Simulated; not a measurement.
Coulomb parameter of the 6d shell of the rutherfordium ion Rf2+ in the model configuration [Rn] 5f14 6d1 7s1, as a second difference U = [E(n + 0.5) + E(n - 0.5) - 2 E(n)] / (0.5)^2 with all orbitals relaxed. "Bare": the charge of the atom changes with n. "Screened": the 7s shell takes up the change at fixed total charge, which measures U(6d,6d) + U(7s,7s) - 2 U(6d,7s). Calculated with a radial shooting solver on a logarithmic mesh with Libxc functionals: scalar-relativistic Kohn-Sham, PBE, spin-unpolarised, spherical densities, point nucleus.

case,configuration,E - E(n) (eV)
start,[Rn] 5f14 6d1 7s1,0.000
bare +0.5,[Rn] 5f14 6d1.5 7s1,-7.422
bare -0.5,[Rn] 5f14 6d0.5 7s1,9.714
screened +0.5,[Rn] 5f14 6d1.5 7s0.5,1.260
screened -0.5,[Rn] 5f14 6d0.5 7s1.5,-1.187

U(bare) = 9.168 eV, U(screened by 7s) = 0.295 eV, against the Slater integral F0(6d,6d) = 10.791 eV with frozen orbitals.

Timing: 5 timed runs behind this took 0.16 to 0.17 s of wall time each (median 0.17 s), on one thread (processor not recorded).
